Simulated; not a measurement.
Ra3+, 85 electrons, occupied as [Hg] 6p5. All-electron calculation, scalar-relativistic Kohn-Sham, PBE, spin-polarised, spherical densities, point nucleus; open shells are filled with parallel spins first (spin-orbit coupling, left out, can overturn this in heavy ions). Program: a radial shooting solver on a logarithmic mesh with Libxc functionals.

Unscreened Slater integrals over Kohn-Sham orbitals (cm^-1). They are taken over the spin-up orbitals.

| integral | value |
|---|---|
| F0(6p,6p) | 99079 |
| F2(6p,6p) | 54603 |
| F0(6p,6s) | 107500 |
| G1(6p,6s) | 67946 |
| F0(6p,5d) | 120310 |
| F2(6p,5d) | 40581 |
| G1(6p,5d) | 13073 |
| G3(6p,5d) | 12159 |
| F0(6s,6s) | 119790 |
| F0(6s,5d) | 140770 |
| G2(6s,5d) | 25958 |
| F0(5d,5d) | 198650 |
| F2(5d,5d) | 105270 |
| F4(5d,5d) | 71366 |

Derived for the open shells (J is the average intra-shell exchange parameter used in DFT+U). 6p: J = F2/5 = 10920 cm^-1.

The run behind this took 0.36 s on one thread (processor not recorded).
